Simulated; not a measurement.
Series GaMe2X: PBE-D4/def2-SVP single points on relaxed structures, gas phase. Core potentials for I, no spin–orbit coupling. Binding counts from free atoms in the multiplicity of their measured ground term, without zero-point energy. The structures are stationary points that may keep the symmetry of their start.

```json
{"species": "GaMe2I (C2H6GaI)", "atoms": "10", "state": "singlet", "geometry": "r2SCAN-D4/def2-SVP", "HOMO (eV)": "-5.86", "LUMO (eV)": "-1.82", "gap (eV)": "4.04", "binding per atom (eV)": "3.54", "point group (within 0.1 Å)": "C2"}
{"species": "GaMe2F (C2H6FGa)", "atoms": "10", "state": "singlet", "geometry": "B3LYP-D4/def2-SVP", "HOMO (eV)": "-6.55", "LUMO (eV)": "-1.30", "gap (eV)": "5.25", "binding per atom (eV)": "3.77", "point group (within 0.1 Å)": "C2"}
{"species": "GaMe2H (C2H7Ga)", "atoms": "10", "state": "singlet", "geometry": "PBE-D4/def2-SVP", "HOMO (eV)": "-6.37", "LUMO (eV)": "-1.74", "gap (eV)": "4.63", "binding per atom (eV)": "3.51", "point group (within 0.1 Å)": "C2"}
{"species": "GaMe2Cl (C2H6ClGa)", "atoms": "10", "state": "singlet", "geometry": "PBE-D4/def2-SVP", "HOMO (eV)": "-6.38", "LUMO (eV)": "-1.57", "gap (eV)": "4.81", "binding per atom (eV)": "3.65", "point group (within 0.1 Å)": "–"}
{"species": "GaMe2(OH) (C2H7GaO)", "atoms": "11", "state": "singlet", "geometry": "PBE0-D4/def2-SVP", "HOMO (eV)": "-6.27", "LUMO (eV)": "-0.86", "gap (eV)": "5.41", "binding per atom (eV)": "3.74", "point group (within 0.1 Å)": "–"}
{"species": "GaMe2(CCH) (C4H7Ga)", "atoms": "12", "state": "singlet", "geometry": "PBE0-D4/def2-SVP", "HOMO (eV)": "-6.16", "LUMO (eV)": "-1.96", "gap (eV)": "4.20", "binding per atom (eV)": "4.08", "point group (within 0.1 Å)": "C2"}
{"species": "GaMe2(NH2) (C2H8GaN)", "atoms": "12", "state": "singlet", "geometry": "r2SCAN-D4/def2-SVP", "HOMO (eV)": "-5.44", "LUMO (eV)": "-0.40", "gap (eV)": "5.04", "binding per atom (eV)": "3.66", "point group (within 0.1 Å)": "–"}
{"species": "GaMe2(PH2) (C2H8GaP)", "atoms": "12", "state": "singlet", "geometry": "PBE0-D4/def2-SVP", "HOMO (eV)": "-5.64", "LUMO (eV)": "-1.60", "gap (eV)": "4.04", "binding per atom (eV)": "3.44", "point group (within 0.1 Å)": "–"}
```

Q: Estimate the rows for GaMe2Br (C2H6BrGa) (singlet, r2SCAN-D4/def2-SVP geometry); GaMe2(AsH2) (C2H8AsGa) (singlet, PBE-D4/def2-SVP geometry); GaMe2Ph (C8H11Ga) (singlet, PBE-D4/def2-SVP geometry).

A: 
| species | atoms | state | geometry | HOMO (eV) | LUMO (eV) | gap (eV) | binding per atom (eV) | point group (within 0.1 Å) |
| --- | --- | --- | --- | --- | --- | --- | --- | --- |
| GaMe2Br (C2H6BrGa) | 10 | singlet | r2SCAN-D4/def2-SVP | -6.20 | -1.65 | 4.55 | 3.60 | C2 |
| GaMe2(AsH2) (C2H8AsGa) | 12 | singlet | PBE-D4/def2-SVP | -5.61 | -1.69 | 3.92 | 3.38 | – |
| GaMe2Ph (C8H11Ga) | 20 | singlet | PBE-D4/def2-SVP | -6.14 | -1.89 | 4.25 | 4.63 | C2 |

The gap (eV) runs from 3.92 (GaMe2(AsH2)) to 5.41 (GaMe2(OH)).

Run times: 33 of the runs behind this (inputs of 10 to 20 atoms) needed 0.55 to 57 s of wall time each (median 3.1 s), on 2 to 4 threads of various AMD EPYC, Arm Neoverse and Intel Xeon processors, plus one NVIDIA H100 GPU for 3 of the runs. Among them: PBE-D4/def2-SVP single point (11 runs, 10 to 20 atoms), 0.55 to 3.8 s each on 2 to 4 threads, plus one NVIDIA H100 GPU for one of the runs; r2SCAN-D4/def2-SVP relaxation (3 runs, 10 to 12 atoms), 8 to 57 s each on 4 threads; B3LYP-D4/def2-SVP relaxation (10 atoms), 9.5 s on 4 threads; PBE-D4/def2-SVP relaxation (4 runs, 10 to 20 atoms), 3.6 to 32 s each on 2 to 4 threads, plus one NVIDIA H100 GPU for one of the runs; PBE0-D4/def2-SVP relaxation (3 runs, 11 to 12 atoms), 9 to 27 s each on 4 threads. This isn't a like-for-like benchmark. The hosts and some GPUs were shared, so the times are rough. The program was a development build.
